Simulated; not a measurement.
Harmonic frequencies (cm⁻¹) at PBE0-D4/def2-TZVP from the program: 672, 801, 879, 900, 937, 1029, 1204, 1233, 1562, 2755, 3221, 3245.

(1) Which molecule is it?
A. `C=NC[SeH]`
B. `B1C=C1`
C. `C=C1C[Se]1`
D. `C=C1[SiH2][Te]1`

## Answers

(1) B.

Wall-clock times of runs on species here: PBE0-D4/def2-TZVP vibrational analysis (4 runs), 16 s to 2.6 min each. They ran on 2 to 4 threads of various AMD EPYC and Arm Neoverse processors (where recorded). Some shared hosts; development build.
